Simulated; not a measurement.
The numbers below are computed, except where a source is named.
Lr4+, 99 electrons, occupied as [Rn] 5f13.

Code: a radial shooting solver on a logarithmic mesh with Libxc functionals. Model: non-relativistic Kohn-Sham, PBE, spin-polarised, spherical densities, point nucleus; open shells are filled with parallel spins first (spin-orbit coupling, left out, can overturn this in heavy ions); relativity is left out, which matters for an element this heavy.

Energy parts (eV):
part                       energy
total                  -913202.51
kinetic                 913040.72
electron-nucleus      -2163110.36
Hartree                 351111.34
exchange-correlation    -14244.21

Orbitals (lengths in bohr, moments of r in powers of bohr):
orbital  occ.  eigenvalue (eV)      <r^2>
1s up       1        -127053.3  0.0002874
1s down     1        -127053.3  0.0002874
2s up       1        -22576.65   0.004375
2s down     1        -22576.63   0.004375
2p up       3        -21928.17   0.003203
2p down     3        -21928.15   0.003203
3s up       1        -5929.545    0.02591
3s down     1        -5929.300    0.02591
3p up       3        -5604.141    0.02350
3p down     3        -5603.915    0.02350
3d up       5        -4995.995    0.01759
3d down     5        -4995.826    0.01759
4s up       1        -1611.590     0.1119
4s down     1        -1611.497     0.1119
4p up       3        -1455.229     0.1110
4p down     3        -1455.130     0.1110
4d up       5        -1162.044     0.1071
4d down     5        -1161.927     0.1070
4f up       7        -750.9695    0.09431
4f down     7        -750.7849    0.09430
5s up       1        -388.1461     0.4458
5s down     1        -387.4522     0.4456
5p up       3        -323.1354     0.4767
5p down     3        -322.4290     0.4766
5d up       5        -206.8668     0.5625
5d down     5        -206.1432     0.5625
5f up       7         -66.1094     0.9459
5f down     6         -65.4308     0.9503
6s up       1         -84.7445      2.170
6s down     1         -84.3948      2.179
6p up       3         -65.7732      2.643
6p down     3         -65.4972      2.655

The highest occupied level is 5f down at -65.431 eV. For comparison, the ionisation energy in NIST's Atomic Spectra Database is 56 eV (theoretical). In exact Kohn-Sham theory the highest level is minus the ionisation energy, but local and semilocal functionals leave it too shallow, through self-interaction and a potential that decays too fast; potentials with the right tail come closer.

Cost: the calculation behind this took 0.26 s of wall time on one thread (processor not recorded).
